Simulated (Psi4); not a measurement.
lithium fluoride (FLi), singlet, at a GFN2-xTB geometry (such geometries of metal compounds can be far from the true shape).

Input for Psi4:
```
memory 2 GB

molecule {
0 1
  Li   -0.00000000   -0.00000000   -1.14043347
  F     0.00000000    0.00000000    0.38014449
}

set basis cc-pvdz

energy('r2scan')
print_variables()
```

### Question
Estimate the number of basis functions that R2SCAN/cc-pVDZ in Psi4 returns for this input.

### Answer
28

### Question
Estimate the nuclear repulsion energy that R2SCAN/cc-pVDZ returns for this input.

### Answer
9.3963 Eh

### Question
Give the total energy at the level R2SCAN/cc-pVDZ.

### Answer
-107.3737 Eh

### Question
Predict the dipole moment from R2SCAN/cc-pVDZ.

### Answer
5.95 D
